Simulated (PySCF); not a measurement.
AsSe2⁺: a base run and its variants

Base input, run as `OMP_NUM_THREADS=1 python input.py` with PySCF 2.14:

```python
from pyscf import gto, dft

mol = gto.M(
    atom='As 0 0 0; Se 0 0 2.0468; Se 0 0 -2.0468',
    basis='ano-rcc-vdzp',
    charge=1,
    spin=0,
    verbose=4,
)
mf = dft.RKS(mol, xc='bp86')
mf = mf.sfx2c1e()
mf.kernel()
mf.analyze()
print('orbital energies (hartree):', mf.mo_energy[..., max(0, mol.nelec[1]-3):mol.nelec[0]+3].round(4))
```

Base result: E(SCF) = -7121.271095 Eh, 8 cycles. The dipole of an ion depends on the origin.

Run time: 35 s on 1 thread of Arm Neoverse N1 (shared host), peak memory 0.38 GiB.

Each row names what differs from the base; energies in brackets are changes from the base.

| change | result | wall time (s) |
| --- | --- | --- |
| cycle limit: 50 → 1 [unsound on purpose] | not converged: SCF after 1 cycles | 29 |
| SCF type: RKS → ROKS | E(SCF) = -7121.271095 Eh (+0.0000 eV), 8 cycles | 40 |
